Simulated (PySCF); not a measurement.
Order these species by their calculated properties.

Species are written as SMILES; each is one conformer at its optimised geometry, gas phase, non-relativistic unless stated; the electronic structure was computed with PySCF and density fitting.

The conformers computed, where there is a choice (atom-mapped SMILES and torsion angles):
- `[CH2:1]=[N:2]/[C:3](=[CH:4]/[C:5]#[N:6])[O:7][CH3:8]`: C1–N2–C3–C4 -44°, N2–C3–O7–C8 -5°
- `[F:1][CH2:2][CH2:3][C:4]([SiH3:5])([SiH3:6])[CH2:7][F:8]`: F1–C2–C3–C4 71°, C2–C3–C4–Si5 -171°, C3–C4–C7–F8 63°
- `[CH2:1]=[CH:2][CH2:3][C@H:4]([C:5]#[N:6])[O:7][SiH2:8][SiH3:9]`: C1–C2–C3–C4 117°, C2–C3–C4–C5 -168°, C3–C4–O7–Si8 -145°, C4–O7–Si8–Si9 176°
- `[CH3:1][CH:2]([CH3:3])[S:4][SiH2:5][C:6]([F:7])([F:8])[F:9]`: C1–C2–S4–Si5 -72°, C2–S4–Si5–C6 173°, S4–Si5–C6–F7 56°
- `[CH3:1][SiH2:2][NH:3][SiH2:4][c:5]1[cH:6][cH:7][cH:8][o:9]1`: C1–Si2–N3–Si4 176°, Si2–N3–Si4–C5 176°, N3–Si4–C5–C6 -177°
- `[CH3:1][CH2:2][C@@:3]1([C:4](=[O:5])[Cl:6])[CH2:7][C@H:8]1[CH3:9]`: C1–C2–C3–C4 -71°, C2–C3–C4–O5 -9°
- `[CH3:1][CH2:2][NH:3][SiH2:4][C@@H:5]([CH3:6])[C:7]([F:8])([F:9])[F:10]`: C1–C2–N3–Si4 -143°, C2–N3–Si4–C5 171°, N3–Si4–C5–C6 -56°, Si4–C5–C7–F8 54°
- `[CH3:1][CH2:2][N:3]([CH3:4])[P:5]1[CH:6]=[C:7]1[O:8][CH3:9]`: C1–C2–N3–C4 66°, C2–N3–P5–C6 179°, C6–C7–O8–C9 178°
- `[CH2:1]=[CH:2][CH2:3][SiH2:4][C@@H:5]([C:6]#[N:7])[O:8][SiH3:9]`: C1–C2–C3–Si4 -98°, C2–C3–Si4–C5 57°, C3–Si4–C5–C6 56°, Si4–C5–O8–Si9 173°

The conformers of `CN[Si@@H]1CC[C@H](F)[SiH2]1` aren't listed.

(1) Rank by dipole moment, lowest first (PBE0/pcSseg-1 at GFN2-xTB geometries).
A. `C=N/C(=C/C#N)OC`
B. `C=CC[C@H](C#N)O[SiH2][SiH3]`
C. `CC(C)S[SiH2]C(F)(F)F`
D. `CC[C@@]1(C(=O)Cl)C[C@H]1C`
E. `C[SiH2]N[SiH2]c1ccco1`
F. `FCCC([SiH3])([SiH3])CF`

(2) Rank by smallest rotational constant, highest first (GFN2-xTB).
A. `C=N/C(=C/C#N)OC`
B. `CCN[SiH2][C@@H](C)C(F)(F)F`
C. `FCCC([SiH3])([SiH3])CF`
D. `C[SiH2]N[SiH2]c1ccco1`
E. `CCN(C)P1C=C1OC`

(3) Give the two extremes of that set in cm⁻¹.

(4) Rank by HOMO energy, highest first (PBE0/pcSseg-1 at GFN2-xTB geometries).
A. `CCN[SiH2][C@@H](C)C(F)(F)F`
B. `CC(C)S[SiH2]C(F)(F)F`
C. `C=CC[SiH2][C@@H](C#N)O[SiH3]`
D. `C=CC[C@H](C#N)O[SiH2][SiH3]`

(5) By how much do the two ends of that ranking differ?

(6) Rank by HOMO–LUMO gap, highest first (PBE0/pcSseg-1 at GFN2-xTB geometries).
A. `C=N/C(=C/C#N)OC`
B. `CN[Si@@H]1CC[C@H](F)[SiH2]1`
C. `CCN(C)P1C=C1OC`
D. `O([SiH2][SiH3])[C@@H](C#N)CC=C`
E. `CCN[SiH2][C@@H](C)C(F)(F)F`
F. `CC(S[SiH2]C(F)(F)F)C`
G. `FCCC([SiH3])([SiH3])CF`

(7) Give the two extremes of that set in kcal/mol.

## Answers

(1) F (0.71 D), E (1.40 D), B (3.49 D), D (3.71 D), C (4.45 D), A (6.77 D).

(2) A (1.051 GHz), C (0.856 GHz), E (0.748 GHz), B (0.580 GHz), D (0.444 GHz).

(3) `C[SiH2]N[SiH2]c1ccco1`: 0.0148 cm⁻¹; `C=N/C(=C/C#N)OC`: 0.0351 cm⁻¹.

(4) A (-6.89 eV), B (-7.34 eV), C (-7.46 eV), D (-8.00 eV).

(5) By 1.11 eV, between `CCN[SiH2][C@@H](C)C(F)(F)F` and `C=CC[C@H](C#N)O[SiH2][SiH3]`.

(6) G (8.76 eV), E (7.65 eV), D (7.25 eV), F (6.92 eV), B (6.17 eV), C (6.03 eV), A (4.59 eV).

(7) `C=N/C(=C/C#N)OC`: 106 kcal/mol; `FCCC([SiH3])([SiH3])CF`: 202 kcal/mol.

Timing: 10 timed runs behind this (PBE0/pcSseg-1 NMR shielding; inputs of 14 to 22 atoms) needed 29 s to 2.3 min of wall time each (median 63 s), on one thread of various AMD EPYC and Arm Neoverse processors (where recorded). Some hosts were shared with other jobs, which can slow a run.
